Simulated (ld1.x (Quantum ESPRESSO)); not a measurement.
## lead: PAW pseudisation with PBE, scalar-relativistic reference atom.

```json
{
 "Element": "lead (Pb)",
 "Generator": "ld1.x (Quantum ESPRESSO) 7.5",
 "Type": "PAW",
 "Functional": "PBE",
 "Relativity": "scalar-relativistic",
 "Frozen core": "[Xe] 4f14 5d10",
 "Valence charge": "4",
 "Reference configuration": "6s2 6p2",
 "Partial waves": "6s (bound): rcut 1.20, rcutus 1.60 bohr; 6s channel at 1.4 Ry: rcut 1.20, rcutus 1.60 bohr; 6p (bound): rcut 1.90, rcutus 2.25 bohr; 6p channel at 0.35 Ry: rcut 1.90, rcutus 2.25 bohr; 6d channel at -0.15 Ry: rcut 1.15, rcutus 1.60 bohr; 6d channel at 1 Ry: rcut 1.15, rcutus 1.60 bohr",
 "Local potential": "all-electron potential smoothed inside 2.05 bohr (lloc = -2)",
 "Core correction": "Bessel-smoothed model core inside 1.55 bohr",
 "Augmentation charge": "PSQ, radius 1.05 bohr"
}
```

(1) Does the generator finish with these settings?

Answers

(1) No. ld1.x (Quantum ESPRESSO) 7.5 stopped with "new_paw_hamiltonian: negative rho": the spherical valence density built from the smooth waves and the augmentation charge turned negative at some radius.

Cost: the calculation behind this lasted 0.17 s of wall time on one thread (processor not recorded).
